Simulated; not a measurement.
`Cl[SiH2][CH2][GeH3]` + H–F → `F[SiH2][CH2][GeH3]` + HCl at 500 K and 1 bar (ligand exchange at the Si–Cl bond).

Program: an electronic-structure code. Geometries: PBE0-D4/def2-TZVP. ΔE: electronic, gas phase. CCSD(T)/CBS is the MP2 limit (def2-TZVPP, def2-QZVPP) plus CCSD(T) − MP2 in def2-TZVPP, frozen cores. This one scheme is used for every species. For Ge outer-core shells are correlated without core-valence functions, which leaves a few kJ/mol of doubt a bond. Scalar relativity is left out up to krypton. One conformer a species, not always the lowest.

```
              species  CCSD(T)/CBS energy (Eh)  H − E (kJ/mol)  S (J/(mol·K))
`Cl[SiH2][CH2][GeH3]`              -2867.28596           231.4          442.4
                  H–F               -100.39570            39.4          188.7
 `F[SiH2][CH2][GeH3]`              -2507.31330           233.0          429.8
                  HCl               -460.38127            32.5          201.9
```

H − E and S are ideal-gas, rigid-rotor, harmonic terms from PBE0-D4/def2-TZVP, for one conformer and one mirror image of each species. 1 Eh = 2625.50 kJ/mol, R = 8.31446 J/(mol·K).

Q: By hand: ΔE, ΔH, ΔS and ΔG.

A: ΔE = (-2507.31330) + (-460.38127) − (-2867.28596) − (-100.39570) = -0.01291 Eh = -33.9 kJ/mol. Δ(H − E) = 233.0 + 32.5 − 231.4 − 39.4 = -5.3, so ΔH = -39.2 kJ/mol. ΔS = 429.8 + 201.9 − 442.4 − 188.7 = 0.6 J/(mol·K). ΔG = -39.2 − 500 × (0.6)/1000 = -39.5 kJ/mol.

Q: By hand: the equilibrium constant, and the temperature at which ΔG would vanish if ΔH and ΔS stayed fixed.

A: log₁₀ K = −ΔG/(RT ln 10) = 4.1. ΔH and −TΔS have one sign here, so there is no such temperature. One of them is within its doubt of zero, so this could turn.

The number of gas molecules stays the same, so ΔS is small and ΔH decides. A doubt of 5 kJ/mol in ΔE shifts log₁₀ K by 0.5 here. Other conformers and mirror images would add mixing entropy, several J/(mol·K) or more a flexible species. Modes under 60 cm⁻¹, often nearly free rotors, make the harmonic entropy too high. These are equilibria of isolated gas molecules and say nothing of rates. Largest T1 diagnostic: 0.011 (customary marks: 0.02 for closed shells, 0.045 for open ones).

Wall-clock times of runs on species here (2 to 11 atoms): CCSD(T)/def2-QZVPP single point (2 runs), 0.75 to 0.95 s each on 2 threads; PBE0-D4/def2-TZVPP single point (4 runs), 0.15 to 2.7 s each on 2 to 4 threads; PBE0-D4/def2-TZVP relaxation (4 runs), 0.65 to 17 s each on 2 to 4 threads; MP2/def2-QZVPP single point (2 runs), 16 to 21 s each on 4 threads; CCSD(T)/def2-TZVPP single point (4 runs), 0.25 s to 1.8 min each on 2 to 4 threads; PBE0-D4/def2-TZVP vibrational analysis (4 runs), 1.2 s to 2.2 min each on 2 to 4 threads. The processor was Intel Xeon 6975P-C (where recorded). Some hosts were shared with other jobs. The program was a development build.
